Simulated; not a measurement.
The cobalt ion Co2+, 25 electrons, occupied as [Ar] 3d7. Method: non-relativistic Kohn-Sham, exchange-only LDA, spin-unpolarised, spherical densities, point nucleus; computed with a radial shooting solver on a logarithmic mesh with Libxc functionals.

Normalised radial functions P(r) = r R(r), r in bohr:

r	4p
0.002136	0.0003
0.003212	0.0006
0.004829	0.0013
0.007263	0.0028
0.01092	0.0061
0.01642	0.0129
0.0247	0.0260
0.03714	0.0498
0.05585	0.0877
0.08399	0.1352
0.1263	0.1676
0.1884	0.1351
0.2834	-0.0076
0.4261	-0.2082
0.6408	-0.2774
0.9637	-0.0660
1.449	0.3280
2.179	0.6200
3.277	0.5620
4.928	0.2564
7.411	0.0481

4p (empty): eigenvalue -13.769 eV, 2 radial nodes at r = 0.279, 1.04 bohr, <r> = 2.94 bohr, 90 % of the charge inside 4.39 bohr.

The run behind this took 0.09 s on one thread of Intel Xeon Platinum 8488C. The host was shared with other jobs, which can slow a run.
